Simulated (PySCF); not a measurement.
Field gradients from PBE0/pcSseg-1 densities (PySCF, non-relativistic) at GFN2-xTB geometries, isolated species, one conformer each; χzz is the principal value of largest magnitude, with Q(14N) = 0.02044 b, Q(17O) = −0.0256 b. Where η is near 1, a small change in the tensor can flip the sign of χzz. GFN2-xTB bond lengths can be off by several hundredths of an ångström, more for odd bonds, and the gradients follow them. With so small a basis the couplings can be 20 % off.

Problem. These 14N couplings (χzz in MHz, η) are listed in rising order: (-5.585, 0.01); (-4.919, 0.09); (-4.700, 0.37); (-4.508, 0.23); (-3.534, 0.43); (-3.382, 0.45). Assign them to: N9 (cyano nitrogen) in `[CH2:1]=[CH:2]/[C:3]([C:4]#[N:5])=[CH:6]/[SiH2:7][C:8]#[N:9]`; the amide nitrogen of `CN(C)C(=O)[C@H]1C=C[SiH2][SiH2]1`; the silicon-bound nitrogen of `C#CC#C[Si@@H](C=O)[SiH2]N`; the amide nitrogen of `CC[SiH2]C#C[SiH2]NC(C)=O`; the nitrogen bridging silicon atoms of `CCOC1=C[Si@H](N[SiH3])C=C1`; N5 (silicon-bound nitrogen) in `[H]/[N:4]=[CH:3]/[C@H:2]([CH3:1])[NH:5][SiH2:6][SH:7]`.

Solution. -5.585 MHz, η 0.01: N9 (cyano nitrogen) in `[CH2:1]=[CH:2]/[C:3]([C:4]#[N:5])=[CH:6]/[SiH2:7][C:8]#[N:9]`; -4.919 MHz, η 0.09: the amide nitrogen of `CN(C)C(=O)[C@H]1C=C[SiH2][SiH2]1`; -4.700 MHz, η 0.37: N5 (silicon-bound nitrogen) in `[H]/[N:4]=[CH:3]/[C@H:2]([CH3:1])[NH:5][SiH2:6][SH:7]`; -4.508 MHz, η 0.23: the silicon-bound nitrogen of `C#CC#C[Si@@H](C=O)[SiH2]N`; -3.534 MHz, η 0.43: the nitrogen bridging silicon atoms of `CCOC1=C[Si@H](N[SiH3])C=C1`; -3.382 MHz, η 0.45: the amide nitrogen of `CC[SiH2]C#C[SiH2]NC(C)=O`.

Problem. Rank these 17O sites by the size of the quadrupole coupling, smallest first.
A. The carbonyl oxygen of `C#CC#C[Si@@H](C=O)[SiH2]N`
B. The amide oxygen of `CN(C)C(=O)[C@H]1C=C[SiH2][SiH2]1`
C. The furan-type oxygen of `CCc1ccoc1N([SiH3])[SiH3]`
D. The siloxane oxygen of `C#C[Si@H]1C=C(N=C)[SiH2]O1`
E. The cyclic ether oxygen of `N#CC[C@@H]1C[SiH2][SiH2]CCO1`
F. The amide oxygen of `CC[SiH2]C#C[SiH2]NC(C)=O`

Solution. D (5.765 MHz), B (8.363 MHz), C (8.767 MHz), F (9.219 MHz), E (11.79 MHz), A (12.89 MHz).

All sites together:

```
nucleus                                                                                  site  Vzz (au)     η  χzz (MHz)
    14N   N9 (cyano nitrogen) in [CH2:1]=[CH:2]/[C:3]([C:4]#[N:5])=[CH:6]/[SiH2:7][C:8]#[N:9]    -1.163  0.01     -5.585
    14N                                the amide nitrogen of CN(C)C(=O)[C@H]1C=C[SiH2][SiH2]1    -1.024  0.09     -4.919
    14N                               the silicon-bound nitrogen of C#CC#C[Si@@H](C=O)[SiH2]N    -0.939  0.23     -4.508
    14N                                        the amide nitrogen of CC[SiH2]C#C[SiH2]NC(C)=O    -0.704  0.45     -3.382
    14N                     the nitrogen bridging silicon atoms of CCOC1=C[Si@H](N[SiH3])C=C1    -0.736  0.43     -3.534
    14N  N5 (silicon-bound nitrogen) in [H]/[N:4]=[CH:3]/[C@H:2]([CH3:1])[NH:5][SiH2:6][SH:7]    -0.979  0.37     -4.700
    17O                                     the furan-type oxygen of CCc1ccoc1N([SiH3])[SiH3]     1.457  0.27     -8.767
    17O                                          the amide oxygen of CC[SiH2]C#C[SiH2]NC(C)=O    -1.533  0.01      9.219
    17O                                      the carbonyl oxygen of C#CC#C[Si@@H](C=O)[SiH2]N    -2.144  0.63      12.89
    17O                                     the siloxane oxygen of C#C[Si@H]1C=C(N=C)[SiH2]O1     0.958  0.40     -5.765
    17O                                  the amide oxygen of CN(C)C(=O)[C@H]1C=C[SiH2][SiH2]1    -1.390  0.29      8.363
    17O                               the cyclic ether oxygen of N#CC[C@@H]1C[SiH2][SiH2]CCO1     1.960  0.91     -11.79
```

Time and hardware: 9 timed runs behind this (PBE0/pcSseg-1 NMR shielding; inputs of 15 to 23 atoms) took 32 s to 2.4 min of wall time each (median 83 s), on one thread of various Arm Neoverse processors. The hosts were shared, so the times are rough.
